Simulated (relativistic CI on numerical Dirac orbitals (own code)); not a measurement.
## Line list: Electric-dipole lines, Ra XLVII

Method of calculation: Dirac-Coulomb-Breit CI, orbitals from a KLI potential per configuration, QED by a radiative potential, unscaled Slater integrals (own radial code, finite nucleus).

Configurations in the expansion (outside the closed core [Ar] 3d10): 4s2 4p6 4d6, 4s2 4p6 4d5 4f, 4s2 4p5 4d7, 4s2 4p4 4d8, 4s 4p6 4d7, 4s 4p6 4d6 4f, 4p6 4d8, 4s 4p5 4d8, 4s2 4p6 4d5 5s, 4s2 4p6 4d5 5d, 4s2 4p4 4d7 5s, 4s2 4p6 4d4 5s2, 4s 4p6 4d6 5s, 4s2 4p6 4d5 6s, 4p6 4d7 5s, 4s 4p6 4d5 5s2. Levels of other configurations are missing.

```csv
λ vac (Å),Lower,Upper,A (s⁻¹),log gf,S velocity/length
43.177,4s2 4p6 4d6 5D_3 [4],4s2 4p6 4d5 4f 3F°_4 [155],1.97e+11,-0.30,0.64
43.361,4s2 4p6 4d6 5D_4 [5],4s2 4p6 4d5 4f 3D°_3 [153],2.10e+11,-0.38,0.64
43.422,4s2 4p6 4d6 3G_5 [7],4s2 4p6 4d5 4f 3I°_6 [162],1.29e+11,-0.32,0.62
43.455,4s2 4p6 4d6 3G_5 [7],4s2 4p6 4d5 4f 5F°_5 [161],1.73e+11,-0.27,0.69
43.496,4s2 4p6 4d6 3H_6 [8],4s2 4p6 4d5 4f 3I°_6 [162],2.06e+11,-0.12,0.68
43.529,4s2 4p6 4d6 3H_6 [8],4s2 4p6 4d5 4f 5F°_5 [161],2.43e+11,-0.12,0.62
43.793,4s2 4p6 4d6 3G_5 [7],4s2 4p6 4d5 4f 3F°_4 [158],2.93e+11,-0.12,0.63
43.949,4s2 4p6 4d6 3D_3 [10],4s2 4p6 4d5 4f 3H°_4 [164],2.35e+11,-0.21,0.70
43.965,4s2 4p6 4d6 5D_4 [5],4s2 4p6 4d5 4f 3G°_5 [140],1.22e+11,-0.41,0.73
43.987,4s2 4p6 4d6 3H_6 [8],4s2 4p6 4d5 4f 3H°_5 [156],2.05e+11,-0.18,0.63
44.019,4s2 4p6 4d6 1G_4 [13],4s2 4p6 4d5 4f 3I°_5 [177],2.29e+11,-0.13,0.69
44.061,4s2 4p6 4d6 3D_3 [10],4s2 4p6 4d5 4f 1F°_3 [160],2.68e+11,-0.26,0.78
44.085,4s2 4p6 4d6 3F_4 [1],4s2 4p6 4d5 4f 3G°_5 [54],2.34e+11,-0.12,0.69
44.216,4s2 4p6 4d6 3H_6 [8],4s2 4p6 4d5 4f 3K°_7 [150],2.46e+11,0.03,0.69
44.219,4s2 4p6 4d6 5D_4 [5],4s2 4p6 4d5 4f 5F°_4 [135],1.34e+11,-0.45,0.74
44.289,4s2 4p6 4d6 3G_5 [7],4s2 4p6 4d5 4f 3I°_6 [147],1.29e+11,-0.31,0.73
44.418,4s2 4p6 4d6 3P_2 [2],4s2 4p6 4d5 4f 3D°_2 [57],2.34e+11,-0.46,0.67
44.424,4s2 4p6 4d6 3P_2 [2],4s2 4p6 4d5 4f 3G°_3 [56],2.24e+11,-0.33,0.75
44.701,4s2 4p6 4d6 3F_4 [1],4s2 4p6 4d5 4f 3F°_4 [51],2.59e+11,-0.16,0.82
44.801,4s2 4p6 4d6 3F_4 [1],4s2 4p5 4d7 3D°_3 [50],2.99e+11,-0.20,0.68
```

Terms are leading LS components. Brackets give the number of a level in order of energy, since labels repeat. The list gives strong lines, with weight on those to low levels, among the lowest 200 of 2774 levels, so that lines to higher ones, which can be the strongest, are missing. Levels whose partners in the same complex of configurations lie outside the list can be far off, and so can their lines. Rates are taken at the computed energies, electric ones in the length gauge. A velocity-to-length ratio far from 1 marks an uncertain rate.

At this charge energies of transitions that change n are usually good to better than 1 %, and those within a shell (Δn = 0) to a few per cent.

LS names give the leading component of a level, which can be under half, so a name can repeat, a term be missing and a line seem to break the LS rules.

The run behind this took 4.5 s on one thread (processor not recorded).
